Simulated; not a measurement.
Sr3+, 35 electrons, occupied as [Ar] 3d10 4s2 4p4 5p1 (not the ground configuration). Method: Dirac Kohn-Sham, SOGGA, spin-unpolarised, spherical densities, point nucleus; open shells fill j = l - 1/2 first; computed with a radial shooting solver on a logarithmic mesh with Libxc functionals.

Radial electron density D(r) = 4 pi r^2 rho(r):

```
   r/bohr * D(r) (the largest magnitude, 57.3, reaches the edge; | marks zero)
 0.001318 |*
 0.001522 |*
 0.001758 | *
  0.00203 | *
 0.002345 |  *
 0.002687 |  *
 0.003103 |   *
 0.003583 |    *
 0.004138 |      *
 0.004779 |        *
 0.005519 |          *
 0.006374 |            *
 0.007361 |               *
 0.008502 |                  *
  0.00974 |                      *
  0.01125 |                          *
  0.01299 |                              *
    0.015 |                                   *
  0.01733 |                                      *
  0.02001 |                                          *
  0.02311 |                                            *
  0.02669 |                                             *
  0.03082 |                                             *
  0.03531 |                                           *
  0.04078 |                                         *
   0.0471 |                                       *
  0.05439 |                                     *
  0.06282 |                                      *
  0.07255 |                                        *
  0.08378 |                                             *
  0.09676 |                                                  *
   0.1117 |                                                     *
    0.128 |                                                      *
   0.1479 |                                                   *
   0.1708 |                                            *
   0.1972 |                                     *
   0.2278 |                                *
    0.263 |                               *
   0.3038 |                                  *
   0.3508 |                                     *
   0.4051 |                                       *
   0.4642 |                                    *
   0.5361 |                             *
   0.6191 |                     *
    0.715 |              *
   0.8257 |         *
   0.9536 |       *
    1.101 |      *
    1.272 |     *
    1.469 |    *
    1.683 |  *
    1.944 | *
    2.245 |*
    2.592 |*
    2.994 *
    3.457 *
    3.993 *
    4.611 *
    5.325 *
    6.101 *
    7.046 *
    8.138 *
    9.398 *
```

D(r) has 3 maxima, at r = 0.0276, 0.122, 0.396 bohr, and minima at 0.0566, 0.253 bohr, inside which lie 2.08, 11.04 electrons.

Run time: the run behind this needed 0.15 s of wall time on one thread (processor not recorded).
